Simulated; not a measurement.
Rg, configuration [Rn] 5f14 6d10 7s1 (a chosen configuration; the ground configuration is not known).

All-electron calculation, scalar-relativistic Kohn-Sham, LDA (Slater exchange, Perdew-Wang correlation), spin-unpolarised, spherical densities, point nucleus. Program: a radial shooting solver on a logarithmic mesh with Libxc functionals.

Energy parts (Ry):
part                        energy
total                  -91803.4829
kinetic                122691.5733
electron-nucleus      -245951.7127
Hartree                 32758.9871
exchange-correlation    -1302.3306

Orbitals (lengths in bohr, moments of r in powers of bohr):
orbital  occ.  eigenvalue (Ry)   <1/r>
1s          2        -13877.21   187.4
2s          2        -2812.981   44.04
2p          6        -2110.825   30.98
3s          2        -750.9549   15.63
3p          6        -563.8447   12.12
3d         10        -451.3839   10.92
4s          2        -212.8188   6.813
4p          6        -152.4327   5.498
4d         10        -109.6620   4.921
4f         14        -69.60746   4.564
5s          2        -54.35969   3.220
5p          6        -34.31796   2.615
5d         10        -18.81910   2.228
5f         14         -4.64378   1.779
6s          2         -9.40155   1.448
6p          6         -4.14489   1.098
6d         10         -0.48386  0.7032
7s          1         -0.64490  0.4986
7p          0         -0.06539  0.2661

The highest occupied level is 6d at -6.583 eV. The density falls to 0.001 e/bohr^3 at r = 4.35 bohr.

Cost: the run behind this took 0.24 s (wall time) on one thread (processor not recorded).
